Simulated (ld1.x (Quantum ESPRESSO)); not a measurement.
**Transferability test, ultrasoft potential for Mo**

molybdenum, ultrasoft, made with ld1.x (Quantum ESPRESSO) 7.5 (PBE, scalar-relativistic). Core [Ar] 3d10, reference 4s2 4p6 4d5 5s1 5p0. Waves: 4s (bound): rcut 1.45, rcutus 1.70 bohr; 5s (bound): rcut 1.45, rcutus 1.70 bohr; 4p (bound): rcut 1.65, rcutus 1.75 bohr; 5p (bound, empty): rcut 1.65, rcutus 1.75 bohr; 4d (bound): rcut 1.35, rcutus 1.55 bohr; 4d channel at 0.85 Ry: rcut 1.35, rcutus 1.55 bohr. Local part: all-electron potential smoothed inside 1.30 bohr (lloc = -1). Core correction: Bessel-smoothed model core, default radius (core density twice the valence density). Augmentation charge: PSQ, inside the norm-conserving radii.

Energies are relative to the spin-unpolarised reference configuration 4s2 4p6 4d5 5s1 5p0; without spin polarisation the order of configurations can differ from experiment.

Its overlap operator is not positive definite in a basis up to 400 Ry (lowest eigenvalue s -0.02), so the file is unfit for use: the generalised eigenproblem breaks down once the basis is large enough, and its test numbers describe a broken file.

| valence configuration | charge | ΔE all-electron (eV) | error AE − PS (meV) |
| --- | --- | --- | --- |
| 4s2 4p6 4d5 5s0 5p0 | +1 | 6.890 | -4.4 |
| 4s2 4p6 4d4 5s0 5p0 | +2 | 22.352 | -1.2 |
| 4s2 4p6 4d3 5s0 5p0 | +3 | 49.096 | -5.8 |
| 4s2 4p6 4d5.5 5s0.5 5p0 | 0 | 0.280 | -1.9 |
| 4s2 4p6 4d2 5s0 5p0 | +4 | 88.600 | -40 |
| 4s2 4p6 4d4 5s2 5p0 | 0 | 0.199 | -3.7 |
| 4s2 4p6 4d5 5s0.5 5p0 | +0.5 | 2.727 | -1.0 |

Levels in the configuration 4s2 4p6 4d5 5s0 5p0:

```
level  all-electron (eV)  pseudo (eV)
   4s            -71.114      -71.089
   4p            -45.289      -45.267
   4d            -10.414      -10.411
```

The ghost test of this file was not conclusive.

The run behind this took 4.7 s on one thread (processor not recorded).
